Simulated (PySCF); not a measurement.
PySCF input (PW6B95/def2-TZVPD):

```python
from pyscf import gto, scf, dft

mol = gto.M(
    atom='''
    C     1.24889928    0.11989250    0.43704499
    C     0.09848013    0.00945395    0.03446254
    C    -1.16217014   -0.11156663   -0.40669463
    H     2.25840526    0.21680359    0.79031569
    H    -1.65635077    0.71686991   -0.91200534
    H    -1.71331014   -1.04035242   -0.26718776
    ''',
    basis='def2-tzvpd',
    charge=1,
    spin=0,
    verbose=4,
)

mf = dft.RKS(mol, xc='pw6b95').density_fit(auxbasis='def2-universal-jkfit')
mf.grids.level = 3
mf.conv_tol = 1e-9
mf.max_cycle = 100
mf.max_memory = 1500
mf.kernel()
if not mf.converged:
    mf = mf.newton()
    mf.kernel(mf.make_rdm1())
mf.analyze()
```

End of the output:

```
Extra cycle  E= -115.877990460579  delta_E= 1.71e-12  |g|= 3.56e-06  |ddm|= 4.03e-06
converged SCF energy = -115.877990460579
**** SCF Summaries ****
Total Energy =                        -115.877990460578530
Nuclear Repulsion Energy =              53.720396855042964
One-electron Energy =                 -254.939675957564816
Two-electron Energy =                   85.341288641943322
Two-electron Coulomb Energy =          102.497648438980377
DFT Exchange-Correlation Energy =      -17.156359797037048
HOMO-LUMO gap [eV] =                     4.535002135886723
**** MO energy ****
MO #1   energy= -10.6492362467972  occ= 2
MO #2   energy= -10.6245265056602  occ= 2
MO #3   energy= -10.585888746095   occ= 2
MO #4   energy= -1.10626812873963  occ= 2
MO #5   energy= -1.00950158407947  occ= 2
MO #6   energy= -0.827532994874801 occ= 2
MO #7   energy= -0.777195149649923 occ= 2
MO #8   energy= -0.749514658098143 occ= 2
MO #9   energy= -0.622789847181703 occ= 2
MO #10  energy= -0.57105788854459  occ= 2
MO #11  energy= -0.404399632601525 occ= 0
MO #12  energy= -0.225577833129037 occ= 0
MO #13  energy= -0.165435324125219 occ= 0
MO #14  energy= -0.161434699852688 occ= 0
MO #15  energy= -0.122339783096181 occ= 0
MO #16  energy= -0.109883403527533 occ= 0
MO #17  energy= -0.0822660293735722 occ= 0
MO #18  energy= -0.0693533306342712 occ= 0
MO #19  energy= -0.0398716236237116 occ= 0
MO #20  energy= -0.0327815238181431 occ= 0
MO #21  energy= -0.0323594203225826 occ= 0
MO #22  energy= -0.0317630887146139 occ= 0
MO #23  energy= -0.015144666618742 occ= 0
MO #24  energy= 0.00888094101800415 occ= 0
MO #25  energy= 0.0280196583059584 occ= 0
MO #26  energy= 0.0472120437046834 occ= 0
MO #27  energy= 0.0497204802168853 occ= 0
MO #28  energy= 0.0580893385399536 occ= 0
MO #29  energy= 0.0679866800436821 occ= 0
MO #30  energy= 0.097823732806183  occ= 0
MO #31  energy= 0.102291457420423  occ= 0
MO #32  energy= 0.11568209069198   occ= 0
MO #33  energy= 0.136542594575309  occ= 0
MO #34  energy= 0.142912412378163  occ= 0
MO #35  energy= 0.147175065857723  occ= 0
MO #36  energy= 0.150649805518436  occ= 0
MO #37  energy= 0.16944474918555   occ= 0
MO #38  energy= 0.173194180191656  occ= 0
MO #39  energy= 0.178871079042101  occ= 0
MO #40  energy= 0.189442156507057  occ= 0
MO #41  energy= 0.196609891703069  occ= 0
MO #42  energy= 0.273470692853512  occ= 0
MO #43  energy= 0.280081438542139  occ= 0
MO #44  energy= 0.286118153818297  occ= 0
MO #45  energy= 0.306957175585516  occ= 0
MO #46  energy= 0.326953408966881  occ= 0
MO #47  energy= 0.331185763484245  occ= 0
MO #48  energy= 0.366307013663047  occ= 0
MO #49  energy= 0.393048530431778  occ= 0
MO #50  energy= 0.401228121063007  occ= 0
MO #51  energy= 0.437220165906892  occ= 0
MO #52  energy= 0.448894260870808  occ= 0
MO #53  energy= 0.453147833682128  occ= 0
MO #54  energy= 0.487600301072703  occ= 0
MO #55  energy= 0.496642346845998  occ= 0
MO #56  energy= 0.49941309479294   occ= 0
MO #57  energy= 0.502540043816749  occ= 0
MO #58  energy= 0.515472202278245  occ= 0
MO #59  energy= 0.548246907690775  occ= 0
MO #60  energy= 0.575318578754693  occ= 0
MO #61  energy= 0.63843625090324   occ= 0
MO #62  energy= 0.68173222100377   occ= 0
MO #63  energy= 0.717007443314503  occ= 0
MO #64  energy= 0.731694557955682  occ= 0
MO #65  energy= 0.748035065654918  occ= 0
MO #66  energy= 0.801918198751775  occ= 0
MO #67  energy= 0.852773803846812  occ= 0
MO #68  energy= 0.889797562959714  occ= 0
MO #69  energy= 0.937971060471607  occ= 0
MO #70  energy= 1.06240265311844   occ= 0
MO #71  energy= 1.1885452478192    occ= 0
MO #72  energy= 1.19028236952156   occ= 0
MO #73  energy= 1.2158095107349    occ= 0
MO #74  energy= 1.25447040426168   occ= 0
MO #75  energy= 1.35806318925859   occ= 0
MO #76  energy= 1.40762663028421   occ= 0
MO #77  energy= 1.52297654098319   occ= 0
MO #78  energy= 1.54458319901497   occ= 0
MO #79  energy= 1.54762050378964   occ= 0
MO #80  energy= 1.56127289047749   occ= 0
MO #81  energy= 1.5951577841143    occ= 0
MO #82  energy= 1.60856229499298   occ= 0
MO #83  energy= 1.62225658764192   occ= 0
MO #84  energy= 1.63417014493566   occ= 0
MO #85  energy= 1.69646827853562   occ= 0
MO #86  energy= 1.70300899710938   occ= 0
MO #87  energy= 1.91077601736744   occ= 0
MO #88  energy= 1.91892033068627   occ= 0
MO #89  energy= 2.06620171700136   occ= 0
MO #90  energy= 2.09078189153016   occ= 0
MO #91  energy= 2.13892507062229   occ= 0
MO #92  energy= 2.22367181272829   occ= 0
MO #93  energy= 2.23638194804844   occ= 0
MO #94  energy= 2.27898404492637   occ= 0
MO #95  energy= 2.32442256367244   occ= 0
MO #96  energy= 2.33271560213951   occ= 0
MO #97  energy= 2.39356968815973   occ= 0
MO #98  energy= 2.42420827998567   occ= 0
MO #99  energy= 2.46206047035173   occ= 0
MO #100 energy= 2.5022624949645    occ= 0
MO #101 energy= 2.57234715780125   occ= 0
MO #102 energy= 2.59226837391175   occ= 0
MO #103 energy= 2.62212760370938   occ= 0
MO #104 energy= 2.64810017635727   occ= 0
MO #105 energy= 2.66966116955219   occ= 0
MO #106 energy= 2.7133620572109    occ= 0
MO #107 energy= 2.80032575977149   occ= 0
[...]
```
